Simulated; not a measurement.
`BOC(C)[SiH3]` and `BOC[SiH3]` differ in one atom or group.

PBE0-D4/def2-TZVP geometries, multiplicity 1. Each molecule was computed in one conformer, which needn't be the lowest.

```tsv
property	`BOC(C)[SiH3]`
HOMO energy (PBE/def2-TZVPP) / eV	-6.99
LUMO energy (B3LYP/def2-TZVPP) / eV	-0.70
LUMO energy (PBE/def2-TZVPP) / eV	-1.44
HOMO–LUMO gap (ωB97M-V/def2-TZVPP) / eV	11.90
size of the dipole moment (B3LYP/def2-TZVPP) / D	1.60
LUMO energy (ωB97M-V/def2-TZVPP) / eV	1.38
```

Problem. Give the same properties after the change, and the shifts. (Estimate.)

Solution. The calculation gave: 
```
                                        property  `BOC[SiH3]`  shift
               HOMO energy (PBE/def2-TZVPP) / eV        -7.19  -0.20
             LUMO energy (B3LYP/def2-TZVPP) / eV        -0.72  -0.02
               LUMO energy (PBE/def2-TZVPP) / eV        -1.47  -0.03
         HOMO–LUMO gap (ωB97M-V/def2-TZVPP) / eV        12.19   0.29
size of the dipole moment (B3LYP/def2-TZVPP) / D         1.48  -0.12
           LUMO energy (ωB97M-V/def2-TZVPP) / eV         1.37  -0.01
```

Dipoles are sizes alone; their direction can turn.

B3LYP here is the variant with VWN-RPA as its local correlation; programs differ in this.

Positive LUMOs are unbound, so they and the gaps depend on the basis.

Wall times of runs on species here (11 to 14 atoms): PBE0-D4/def2-TZVPP single point (2 runs), 2.9 to 3.6 s each on 2 to 4 threads; PBE0-D4/def2-TZVP vibrational analysis, 2.8 min on 2 threads. They ran on Arm Neoverse V1 or Arm Neoverse V2. The hosts were shared, so the times are rough. The program was a development build.
